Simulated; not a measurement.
Reaction (cleavage of the Si–B bond): `CB[SiH2]O` + `N[Si](O)(F)F` → `O[SiH2]N[Si](O)(F)F` + `BC`

Gas-phase electronic energies from the program, PBE0-D4/def2-TZVP geometries. CBS: MP2 limit from def2 TZ/QZ plus the TZ coupled-cluster correction, frozen cores. This one scheme is used for every species. DFT in def2-TZVPP. B3LYP here is the variant with VWN-RPA as its local correlation; programs differ in this. Each species was taken in one conformer, which may not be the lowest.

| level | ΔE (kJ/mol) | difference from CCSD(T)/CBS |
| --- | --- | --- |
| r2SCAN-D4 | -96.1 | 4.4 |
| ωB97M-V | -103.7 | -3.2 |
| r2SCAN | -94.9 | 5.6 |
| PBE0 | -86.0 | 14.5 |
| B3LYP | -93.3 | 7.2 |
| MP2/def2-TZVPP | -108.6 | -8.1 |
| CCSD(T)/def2-TZVPP | -101.0 | -0.5 |
| SCS-MP2/def2-QZVPP | -107.9 | -7.4 |
| HF/CBS(def2) | -111.2 | -10.7 |
| MP2/CBS(def2) | -108.1 | -7.6 |
| CCSD(T)/CBS | -100.5 | 0 |

Largest T1 diagnostic among the species: 0.011.

The D4 term adds −7.6 kJ/mol with B3LYP and −4.1 kJ/mol with PBE0; it sums over pairs of atoms, weighted by their polarisabilities, and B3LYP, whose exchange is more repulsive, gets the larger term. From PBE to PBE0 (25 % exact exchange), in def2-TZVPP and without D4, ΔE moves by −7.9 kJ/mol.

CCSD(T)/CBS has its own doubt, a few kJ/mol and more with outer-core shells, so smaller differences from it don't rank the levels.

Wall times of runs on species here (7 to 12 atoms): PBE0-D4/def2-TZVPP single point (4 runs), 1.3 to 3.8 s each on 2 threads, plus one NVIDIA H100 GPU for one of the runs; PBE0-D4/def2-TZVP vibrational analysis (3 runs), 38 s to 2.7 min each on 2 threads. They ran on AMD EPYC 7R13 or Arm Neoverse V2 (where recorded). Some hosts and some GPUs were shared with other jobs. The program was a development build.
